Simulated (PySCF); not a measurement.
Mo(H2O)(CO)5, C5H2MoO6 (singlet state).
Cartesian coordinates in Å at the PBE0-D3(BJ)/def2-SVP level; atoms count from 1:
```
atom  x, y, z in Å
Mo1    0.053   -0.003   -0.133
O2     0.044   -0.021    2.203
H3    -0.424   -0.783    2.563
H4    -0.397    0.752    2.573
C5     0.083    0.011   -2.091
O6     0.099    0.019   -3.243
C7     2.106   -0.021   -0.141
O8     3.247   -0.032   -0.211
C9    -1.985    0.015   -0.217
O10   -3.126    0.028   -0.325
C11    0.083    2.040   -0.172
O12    0.102    3.182   -0.252
C13    0.048   -2.045   -0.204
O14    0.048   -3.186   -0.306
```

The closed-shell ground state was solved at several levels (PySCF, density fitting, gas phase). Atoms past krypton carry effective core potentials; spin–orbit coupling is left out.

```json
{"level": "CAM-B3LYP/def2-SVPD", "basis functions": "288", "total energy (Eh)": "-710.6530", "HOMO (eV)": "-7.52", "LUMO (eV)": "-1.49", "gap (eV)": "6.03", "dipole (D)": "5.75"}
{"level": "PBE0/pcSseg-1 (def2-TZVP on Mo)", "basis functions": "237", "total energy (Eh)": "-710.6711", "HOMO (eV)": "-6.47", "LUMO (eV)": "-2.36", "gap (eV)": "4.11", "dipole (D)": "5.72"}
```

(1) Estimate the row for wB97X-D/pcSseg-1 (def2-TZVP on Mo), a basis of 237 functions; the other rows only guide the guess.

(2) Over all these levels, which gives the widest orbital gap and which the narrowest?

(3) How far do the dipole and the HOMO energy spread over the levels?

Results:

(1) Total energy -711.1602 Eh, HOMO -8.03 eV, LUMO -0.69 eV, gap 7.34 eV, dipole 5.83 D.

(2) wB97X-D/pcSseg-1 (def2-TZVP on Mo) (range-separated hybrid) has the widest, 7.34 eV, and PBE0/pcSseg-1 (def2-TZVP on Mo) (global hybrid, 25 % exact exchange) the narrowest, 4.11 eV. The two share the basis. From the narrowest to the widest the HOMO moves by -1.56 eV and the LUMO by +1.67 eV.

(3) The dipole runs from 5.72 to 5.83 D (mean 5.77 D) and the HOMO from -8.03 to -6.47 eV.

The pairwise dispersion term of wB97X-D wasn't added to the energies; at a given geometry it leaves orbitals and properties as they are.

Wall time of the runs with 14 atoms in the input: wB97X-D/pcSseg-1 Mo:def2-TZVP NMR shielding, 2.6 min; PBE0/pcSseg-1 Mo:def2-TZVP NMR shielding, 2.7 min; TDDFT CAM-B3LYP/def2-SVPD, 17 min. They ran on one thread of AMD EPYC. The times give a sense of scale, and aren't a controlled comparison. The hosts were shared with other jobs, which can slow a run.
